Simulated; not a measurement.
Reactions of AlFH3P, SMILES `[F][AlH][PH2]`.

Calculated with an electronic-structure code (gas phase, PBE0-D4/def2-TZVP geometries, no zero-point term in ΔE). CCSD(T)/CBS adds triple-zeta CCSD(T) − MP2 to the extrapolated MP2 energy (def2 sets, frozen cores). This one scheme is used for every species. DFT in def2-TZVPP. B3LYP here is the variant with VWN-RPA as its local correlation; programs differ in this. For Se outer-core shells are correlated without core-valence functions, which leaves a few kJ/mol of doubt a bond. Scalar relativity is left out up to krypton. One conformer a species, not always the lowest.

| reaction | ωB97M-V (eV) | B3LYP-D4 (eV) | MP2/CBS(def2) (eV) | CCSD(T)/CBS(def2) (eV) |
| --- | --- | --- | --- | --- |
| `[F][AlH][PH2]` + `N=C=O` → `O=C=[N][AlH][F]` + PH₃ | -1.05 | -1.06 | -1.06 | -1.03 |
| `[F][AlH][PH2]` + `SC=[Se]` → `PSC=[Se]` + `[F][AlH2]` | 0.45 | 0.41 | 0.39 | 0.46 |
| `[F][AlH][PH2]` + `[NH2][ZnH]` → `P[NH][ZnH]` + `[F][AlH2]` | 0.63 | 0.62 | 0.67 | 0.68 |
| `[F][AlH][PH2]` + H–F → `[F][AlH][F]` + PH₃ | -1.48 | -1.50 | -1.45 | -1.43 |
| `[F][AlH][PH2]` + `OB(F)F` → `FB(F)OP` + `[F][AlH2]` | 0.75 | 0.74 | 0.85 | 0.84 |
| `[F][AlH][PH2]` + CH₃OH → `C[O][AlH][F]` + PH₃ | -0.99 | -1.02 | -0.98 | -0.95 |
| `[F][AlH][PH2]` + PH₃ → `PP` + `[F][AlH2]` | 0.51 | 0.49 | 0.49 | 0.52 |
| `[F][AlH][PH2]` + `N=C(F)F` → `FC(F)=NP` + `[F][AlH2]` | 0.74 | 0.71 | 0.77 | 0.81 |
| `[F][AlH][PH2]` + CH₃SH → `C[S][AlH][F]` + PH₃ | -0.65 | -0.65 | -0.67 | -0.64 |
| `[F][AlH][PH2]` + `CN[SiH3]` → `C[N]([SiH3])[AlH][F]` + PH₃ | -0.57 | -0.57 | -0.58 | -0.56 |

Largest T1 diagnostic: 0.018, for `N=C=O`.

Wall times of runs on species here (2 to 12 atoms): PBE0-D4/def2-TZVPP single point (22 runs), 0.15 to 6 s each; PBE0-D4/def2-TZVP vibrational analysis (21 runs), 1.2 s to 3.2 min each. They ran on 2 to 4 threads of various AMD EPYC, Arm Neoverse and Intel Xeon processors (where recorded). Some hosts were shared with other jobs. The program was a development build.
